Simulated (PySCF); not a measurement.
Ga2(mu-AsH2)2(H)4 (As₂Ga₂H₈), SMILES [GaH2][AsH2].[GaH2][AsH2] (of the two monomers; the molecule is their bridged dimer), neutral, multiplicity 1.

Geometry optimised at PBE-D3(BJ)/def2-SVP. The isomer is the one that the SMILES or the coordinates give; other isomers of the formula were not compared.

All values below come from PBE/def2-TZVP in PySCF.

Symmetry labels are those of the subgroup C2 that the program uses (full group C2).

**Question.** List the valence orbital energies around the gap with their symmetry. (Estimate from the structure and the level; the computed values follow.)

**Answer.** 
| orbital | symmetry | energy (eV) |
|---|---|---|
| HOMO−7 | A | -9.07 |
| HOMO−6 | B | -8.97 |
| HOMO−5 | A | -8.45 |
| HOMO−4 | A | -7.76 |
| HOMO−3 | B | -7.60 |
| HOMO−2 | A | -7.32 |
| HOMO−1 | B | -6.75 |
| HOMO | A | -6.13 |
| LUMO | B | -1.96 |
| LUMO+1 | B | -1.64 |
| LUMO+2 | B | -0.73 |
| LUMO+3 | A | -0.57 |
